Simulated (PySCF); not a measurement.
Telling isomers of C$_{7}$H$_{9}$N apart by NMR

One conformer, rapidly exchanging positions averaged, no solvent, no relativistic terms. NMR shieldings at PBE0/pcSseg-1/GIAO; GFN2-xTB geometry; J: B3LYP/pcJ-1 (spin–dipole term left out of most H,H and C,H couplings); PySCF 2.14.

δ = σ(ref) − σ, references computed at the same level: ¹H, ¹³C vs TMS. Multiplet labels drop J under 1 Hz and among equivalent protons, and merge close values. Unscaled 3J(H,H) run several per cent high. Where no couplings were computed, multiplicities follow the n + 1 count of equivalent neighbours, and m marks all less simple cases (inequivalent or close neighbours, rings, F or P nearby). Shifts are as computed. Against solution values, carbons near 30 ppm lie about +3 ppm off and those near 130 ppm about +5 ppm. Of 1211 compounds with measured shifts, 218 miss one by over three times the rms of a fit or turn the order of signals round; such compounds aren't used in these exercises. OH and NH positions are gas-phase values without hydrogen bonding to other molecules.

(1) Tabulate the signals of `CCc1ccncc1`, `CNc1ccccc1`, `CN[C@]12C=C[C@H]1C=C2` and their relative energies.

(2) What is the quickest way to tell CCc1ccncc1 from CNc1ccccc1?

(3) What is the quickest way to tell CNc1ccccc1 from CN[C@]12C=C[C@H]1C=C2?

(4) What is the quickest way to tell CCc1ccncc1 from CN[C@]12C=C[C@H]1C=C2?

Answers

(1) 
```tsv
SMILES	carbon types	δC	δH	E rel. (kcal/mol)
CCc1ccncc1	1×C 4×CH 1×CH2 1×CH3	159.8, 156.1, 127.9, 34.8, 22.1	8.90 (d, 2H), 7.23 (d, 2H), 2.64 (q, 2H), 1.23 (t, 3H)	0.0
CNc1ccccc1	1×C 5×CH 1×CH3	153.7, 135.0, 121.5, 115.1, 31.9	7.45 (m, 2H), 6.89 (t, 1H), 6.64 (d, 2H), 3.10 (br s, 1H), 2.94 (s, 3H)	1.3
CN[C@]12C=C[C@H]1C=C2	1×C 5×CH 1×CH3	157.0, 156.1, 80.6, 55.5, 35.4	7.08 (m, 2H), 6.96 (m, 2H), 3.99 (m, 1H), 2.53 (s, 3H), 0.79 (br s, 1H)	87.4
```

Energies are electronic energies at PBE0/pcSseg-1 on these geometries, without zero-point or thermal terms, each for the one conformer computed, which needn't be the lowest.

(2) Both give the same number of carbon signals, but DEPT or the intensities differ. The first has an sp3 CH2 on an aromatic ring at 34.8 ppm, the second an aromatic CH at 115.1 ppm. Their most deshielded carbons lie at 159.8 and 153.7 ppm. In the proton spectra the most deshielded non-exchanging signals are 8.90 (d, J = 5.6 Hz, 2H) and 7.45 (m, 2H).

(3) Both give the same number of carbon signals, with the same numbers of each carbon type, so the positions decide. The first has an aromatic carbon bearing nitrogen (C) at 153.7 ppm, the second an allylic fully substituted sp3 carbon bonded to N (C) at 80.6 ppm. Their most deshielded carbons lie at 153.7 and 157.0 ppm.

(4) Both give the same number of carbon signals, but DEPT or the intensities differ. The first has a substituted aromatic carbon (C) at 159.8 ppm, the second an allylic fully substituted sp3 carbon bonded to N (C) at 80.6 ppm. Their most deshielded carbons lie at 159.8 and 157.0 ppm. In the proton spectra the most deshielded non-exchanging signals are 8.90 (d, J = 5.6 Hz, 2H) and 7.08 (m, 2H).

Wall-clock times with 17 atoms in the input: PBE0/pcSseg-1 NMR shielding (3 runs), 18 to 51 s each; B3LYP/pcJ-1 indirect spin-spin coupling, 93 s. They ran on one thread (processor not recorded). Each time covers all that its run computed.
